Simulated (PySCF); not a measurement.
Gas-phase reaction: Si(OH)3OCH3 + C3H4 (allene) = H2CSiH2 + C3H6 (cyclic) + 4 O

Method: PySCF energies plus ideal-gas RRHO corrections (1 bar). † marks an energy on the PBE0/def2-TZVP geometry and frequencies; other levels use their own. CCSD(T) freezes the core. Open shells (unrestricted): O (multiplicity 3, electronic degeneracy 9); the rest are closed-shell singlets. Spin-orbit splitting is ignored; it lowers the true energy and changes the entropy of O. B3LYP is the form with VWN-RPA correlation. No R ln 2 is added for the mirror-image form of Si(OH)3OCH3. Si(OH)3OCH3, H2CSiH2: computed as isolated molecules; such fragments, hydroxides, amides, oligomers or adducts are transient or little studied in the gas. CCSD(T) isn't extrapolated to the basis-set limit. The harmonic model lacks anharmonicity and excited electronic states, which grow with temperature; levels with a mode under 35 cm⁻¹ are left out. Internal rotation in Si(OH)3OCH3 is treated as a harmonic vibration of one conformer, which makes the entropy rough.

| level | ΔE electronic, kJ | ΔH°(298 K), kJ | ΔS°(298 K), J/K | ΔG°(2500 K), kJ |
|---|---|---|---|---|
| B3LYP/def2-TZVP† | 2328 | 2285 | 508 | 1023 |
| CCSD(T)/def2-SVP† | 2118 | 2075 | 508 | 813 |
| M06-2X/def2-TZVP† | 2412 | 2369 | 508 | 1107 |
| PBE/def2-SVP | 2388 | 2348 | 505 | 1094 |
| PBE/def2-TZVP† | 2429 | 2386 | 508 | 1124 |
ΔH° is lowest at CCSD(T)/def2-SVP† and highest at PBE/def2-TZVP†. No reference value is set beside these.
